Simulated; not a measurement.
Reactions of BH₅OSi, SMILES `B[SiH2]O`.

Program: an electronic-structure code. Geometries: PBE0-D4/def2-TZVP. ΔE: electronic, gas phase. CCSD(T)/CBS adds triple-zeta CCSD(T) − MP2 to the extrapolated MP2 energy (def2 sets, frozen cores). This one scheme is used for every species. For Ga outer-core shells are correlated without core-valence functions, which leaves a few kJ/mol of doubt a bond. Scalar relativity is left out up to krypton. Each species was taken in one conformer, which may not be the lowest.

Q: Order these by ΔE at CCSD(T)/CBS, lowest first. (Best estimate.)
A. `B[SiH2]O` + `B[SiH](F)C=C` → `B[SiH](B)F` + `C=C[SiH2]O`
B. `B[SiH2]O` + `CO[SiH2]C#N` → `B[SiH](O)OC` + `N#C[SiH3]`
C. `B[SiH2]O` + `NCCO` → `OCC[SiH2]O` + `BN`
D. `B[SiH2]O` + `CBO` → `BB(C)O` + `O[SiH3]`
E. `B[SiH2]O` + `O=COC=S` → `O[SiH2]OC=S` + `BC=O`
F. `B[SiH2]O` + `[OH][GaH2]` → `B[O][GaH2]` + `O[SiH3]`
G. `B[SiH2]O` + H–F → `B[SiH2]F` + H₂O
H. `B[SiH2]O` + `CC(=O)C(C)C` → `CB[SiH2]O` + `CC(C)C=O`

A: C (-254.4 kJ/mol), F (-159.9 kJ/mol), E (-114.1 kJ/mol), G (-46.0 kJ/mol), H (-26.2 kJ/mol), B (-16.2 kJ/mol), A (-8.0 kJ/mol), D (+4.7 kJ/mol).

Largest T1 diagnostic: 0.021, for `BC=O`.

Wall-clock times of runs on species here: PBE0-D4/def2-TZVP vibrational analysis (20 runs), 0.8 s to 7 min each. They ran on 2 to 4 threads of various Arm Neoverse and Intel Xeon processors (where recorded). Some shared hosts; development build.
